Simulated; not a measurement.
Polarisability of the curium ion Cm+, [Rn] 5f7 7s2, at imaginary frequency. Method: scalar-relativistic Kohn-Sham, LDA (Slater exchange, VWN5 correlation), spin-unpolarised, spherical densities, finite nucleus; Fermi nuclear charge, rms radius 5.8153 fm; computed with a radial shooting solver on a logarithmic mesh with Libxc functionals. Response by self-consistent Sternheimer equations with the Hartree and adiabatic LDA kernel, the relativistic mass of each level held fixed and spin-orbit coupling left out.

| w (hartree) | alpha1(iw) (bohr^3) |
|---|---|
| 0.00266 | 62.62 |
| 0.0143 | 62.36 |
| 0.0360 | 60.94 |
| 0.0697 | 56.80 |
| 0.118 | 48.68 |
| 0.186 | 37.49 |
| 0.280 | 26.30 |
| 0.413 | 17.56 |
| 0.605 | 11.62 |
| 0.892 | 7.657 |
| 1.35 | 4.865 |
| 2.12 | 2.821 |
| 3.59 | 1.398 |
| 6.94 | 0.5249 |
| 17.5 | 0.1167 |

Static values: alpha1 = 62.63 bohr^3 (9.281 angstrom^3; uncoupled 115.7). C6 = 740.4, triple-dipole C9 = 32040 atomic units. One-pole (London) frequency 4 C6 / (3 alpha1^2) = 0.252 hartree, against 0.395 for minus the highest occupied eigenvalue.

Timing: the run behind this took 2.1 s (wall time) on one thread (processor not recorded).
